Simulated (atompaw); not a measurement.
Cutoff test, magnesium, PAW (atompaw)

| Item | Value |
| --- | --- |
| Element | Mg (Z = 12) |
| Generator | atompaw 4.2.0.5 |
| Type | PAW |
| Functional | PBE |
| Relativity | scalar-relativistic |
| Frozen core | [He] |
| Valence charge | 10 |
| Reference configuration | 2s2 2p6 3s2 3p0 |
| Partial waves | 2s (bound): rc 0.80 bohr; 3s (bound): rc 1.50 bohr; 2p (bound): rc 0.70 bohr; 3p (bound, empty): rc 1.06 bohr; 3d channel at -0.1 Ry: rc 1.20 bohr; 3d channel at 2.05 Ry: rc 1.20 bohr |
| Local potential | bessel scheme, radius 1.30 bohr |
| Core correction | smooth core density matched at 1.15 bohr |
| Augmentation charge | sinc compensation charge, radius 1.20 bohr; PAW radius 1.50 bohr; waves and projectors: custom polynom gramschmidtortho |

The pseudo-atom Hamiltonian at the reference potential is diagonalised in spherical Bessel functions j_l(qr) that vanish at 20 bohr, with q² up to the cutoff. All-electron valence levels (Ry): 2s -5.8685, 3s -0.3458, 2p -3.4261, 3p -0.0977.

Question: How do the lowest levels (Ry) of each channel move with the cutoff, and are there ghosts?

Answer:

```tsv
cutoff (Ry)	s #1	s #2	s #3	p #1	p #2	p #3	d #1	d #2	f #1	f #2	Σ f·Δε (mRy)
8	-1.6959	-0.2127	0.0174	-0.0888	0.0472	0.1641	0.0530	0.1350	0.1079	0.2295	28634.7
15	-4.3570	-0.3365	0.0025	-0.1070	0.0432	0.1565	0.0530	0.1349	0.1079	0.2295	22956.0
25	-5.6275	-0.3457	0.0015	-0.1115	0.0423	0.1548	0.0530	0.1348	0.1079	0.2295	20369.4
35	-5.8274	-0.3458	0.0015	-0.1147	0.0415	0.1529	0.0530	0.1348	0.1079	0.2295	19950.5
50	-5.8664	-0.3458	0.0015	-1.4168	-0.0965	0.0450	0.0530	0.1348	0.1079	0.2295	12059.5
70	-5.8683	-0.3458	0.0015	-2.9294	-0.0977	0.0449	0.0530	0.1348	0.1079	0.2295	2980.1
100	-5.8684	-0.3458	0.0015	-3.3761	-0.0977	0.0449	0.0530	0.1348	0.1079	0.2295	299.6
140	-5.8685	-0.3458	0.0015	-3.4229	-0.0977	0.0449	0.0530	0.1348	0.1079	0.2295	18.4
180	-5.8685	-0.3458	0.0015	-3.4245	-0.0977	0.0448	0.0530	0.1348	0.1079	0.2295	9.2
260	-5.8685	-0.3458	0.0015	-3.4258	-0.0977	0.0448	0.0530	0.1348	0.1079	0.2295	1.4
400	-5.8685	-0.3458	0.0015	-3.4260	-0.0977	0.0448	0.0530	0.1348	0.1079	0.2295	0.0
```

Result: no extra level below or beside the all-electron valence levels (s, p, d, f tested); 10 mRy is reached at 160 Ry and 1 mRy at 300 Ry.

Cost: the atompaw run behind this took 1.6 s of wall time on one thread (processor not recorded).
